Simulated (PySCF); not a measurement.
Gas-phase XPS of SiH3(NHtBu), computed

Species: SiH3(NHtBu), C4H13NSi.
Z-matrix (Å and degrees, PBE0-D3(BJ)/def2-SVP geometry), rows numbered from 1:
```
Si
H   1  1.5003
H   1  1.4923  2  108.23
H   1  1.5003  2  106.20  3  -116.09
N   1  1.7296  2  112.80  3   119.98
C   5  1.4667  1  128.81  2  -119.26
C   6  1.5327  5  110.62  1    60.53
C   6  1.5277  5  107.53  1   179.77
C   6  1.5325  5  110.33  1   -61.18
H   5  1.0126  1  117.69  2    57.96
H   7  1.1013  6  111.35  5   178.11
H   7  1.1010  6  110.92  5   -62.08
H   7  1.1004  6  110.30  5    57.53
H   8  1.1019  6  110.68  5   -60.35
H   8  1.0998  6  110.96  5   179.84
H   8  1.1017  6  110.65  5    59.94
H   9  1.1010  6  110.91  5    61.67
H   9  1.1004  6  110.27  5   -57.89
H   9  1.1014  6  111.34  5  -178.53
```

Method used: PySCF, delta-SCF UKS SCAN, pcX-2 on the ionised atom, pcseg-1 elsewhere, spin-free X2C. Binding energies are ΔSCF values: E(core-ionised, relaxed orbitals) − E(ground state) at a fixed geometry, referred to the vacuum level.

List the computed XPS lines with their assignment.

```
 atom(s)                     environment     level  binding energy (eV)  2p1/2 (eV)  above the level's lowest (eV)  count
     Si1     silicon bonded to N and 3 H     Si 1s              1846.57           –                           0.00      1
      N5  nitrogen bonded to C, Si and H      N 1s               404.01           –                           0.00      1
      C6      carbon bonded to 3 C and N      C 1s               291.51           –                          +1.24      1
C7/C8/C9      carbon bonded to C and 3 H      C 1s               290.27           –                           0.00      3
     Si1     silicon bonded to N and 3 H  Si 2p3/2               106.70      107.33                           0.00      1
```

The listed C 1s values span 1.24 eV, from C7/C8/C9 (bonded to C and 3 H) to C6 (bonded to N and 3 C).

Which photon energy gives electrons from N 1s of N5 a kinetic energy of 200 eV, and what is their de Broglie wavelength?

hν = 404.01 + 200 = 604.01 eV, recoil neglected; λ = 12.264 Å/√(E/eV) = 0.87 Å.

Topologically equivalent atoms share the value of their first member; where this conformer doesn't relate them by symmetry, their own values could differ. 2p3/2 and 2p1/2 are the ΔSCF energy of one spin-free 2p hole plus the eigenvalues of a spin–orbit and ligand-field matrix of the shell. 2p1/2 minus 2p3/2 (ligand field included): Si 0.62 eV. Geometry: PBE0-D3(BJ)/def2-SVP; no solvent, vibrations or thermal averaging.

The PySCF run behind this (19 atoms in its input) took 54 s of wall time on one thread of Arm Neoverse V1, with a peak memory of 0.67 GiB. The host was shared, so the time is rough.
